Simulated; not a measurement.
Neutral moscovium, [Rn] 5f14 6d10 7s2 7p3. Method: non-relativistic Kohn-Sham, PBE, spin-polarised, spherical densities, point nucleus; computed with a radial shooting solver on a logarithmic mesh with Libxc functionals. Every spin shell is full or empty, so the densities are truly spherical. Functionals are evaluated on that one density, not self-consistently. Rank these exchange functionals by their error against the exact value of the orbitals, and give that value: LDA, B88, PBEsol, PW86, OPTX, AM05, G96, EV93, revTPSS, SCAN, r2SCAN, Tao-Mo.

Answer. Exact: -620.459 hartree. From best to worst, with 100 (|E| - |E exact|)/|E exact| (equal figures are ties): B88 +0.01, SCAN -0.08, r2SCAN -0.29, G96 +0.44, PW86 -0.54, EV93 -0.63, Tao-Mo -0.85, revTPSS -0.90, PBEsol -1.59, OPTX +2.26, AM05 -3.12, LDA -3.26.

Time and hardware: the run behind this took 0.56 s of wall time on one thread (processor not recorded).
